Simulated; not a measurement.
Values are calculated unless marked as measured or tabulated.
All-electron atom: the francium ion Fr18+ in [Xe] 4f14 5d1 (the NIST ground configuration).

Level of theory: non-relativistic Kohn-Sham, LB94 model potential, spin-polarised, spherical densities, point nucleus; open shells are filled with parallel spins first (spin-orbit coupling, left out, can overturn this in heavy ions); relativity is left out, which matters for an element this heavy (a radial shooting solver on a logarithmic mesh with Libxc functionals).

Energy parts (Ry):
| part | energy |
|---|---|
| kinetic | 44807.6623 |
| electron-nucleus | -104434.0620 |
| Hartree | 15655.2780 |
(The LB94 potential has no energy functional, so no total or exchange-correlation energy is given.)

Orbitals (lengths in bohr, moments of r in powers of bohr; r(max) is where P^2 peaks):
| orbital | occ. | eigenvalue (Ry) | r(max) | <r^2> |
|---|---|---|---|---|
| 1s down | 1 | -6615.717 | 0.01154 | 0.0004033 |
| 1s up | 1 | -6615.716 | 0.01154 | 0.0004033 |
| 2s up | 1 | -1156.813 | 0.06252 | 0.006216 |
| 2s down | 1 | -1156.805 | 0.06252 | 0.006216 |
| 2p up | 3 | -1118.378 | 0.04841 | 0.004568 |
| 2p down | 3 | -1118.374 | 0.04841 | 0.004568 |
| 3s up | 1 | -305.9218 | 0.1696 | 0.03775 |
| 3s down | 1 | -305.9188 | 0.1696 | 0.03775 |
| 3p up | 3 | -287.2186 | 0.1591 | 0.03453 |
| 3p down | 3 | -287.2134 | 0.1591 | 0.03453 |
| 3d up | 5 | -252.2121 | 0.1242 | 0.02626 |
| 3d down | 5 | -252.2008 | 0.1242 | 0.02626 |
| 4s up | 1 | -94.05319 | 0.3731 | 0.1735 |
| 4s down | 1 | -94.04556 | 0.3731 | 0.1736 |
| 4p up | 3 | -85.58968 | 0.3703 | 0.1751 |
| 4p down | 3 | -85.58231 | 0.3704 | 0.1752 |
| 4d up | 5 | -69.86562 | 0.3588 | 0.1761 |
| 4d down | 5 | -69.85906 | 0.3589 | 0.1762 |
| 4f up | 7 | -48.27403 | 0.3076 | 0.1713 |
| 4f down | 7 | -48.27038 | 0.3076 | 0.1714 |
| 5s up | 1 | -38.82077 | 0.7627 | 0.6920 |
| 5s down | 1 | -38.81040 | 0.7620 | 0.6907 |
| 5p up | 3 | -35.48767 | 0.7854 | 0.7428 |
| 5p down | 3 | -35.47253 | 0.7847 | 0.7413 |
| 5d up | 1 | -29.58612 | 0.8375 | 0.8655 |
| 5d down | 0 | -29.56269 | 0.8365 | 0.8637 |

The highest occupied level is 5d up at -402.54 eV. Summed over all electrons, <r^2> = 12.84 bohr^2, which gives a Langevin (diamagnetic) susceptibility term of -10.2 x 10^-6 cm^3/mol. For comparison, the ionisation energy in NIST's Atomic Spectra Database is 400 eV (theoretical). In exact Kohn-Sham theory the highest level is minus the ionisation energy, but local and semilocal functionals leave it too shallow, through self-interaction and a potential that decays too fast; potentials with the right tail come closer. The electron density at the nucleus is 4.745e+05 e/bohr^3.

Time and hardware: the calculation behind this took 0.36 s of wall time on one thread (processor not recorded).
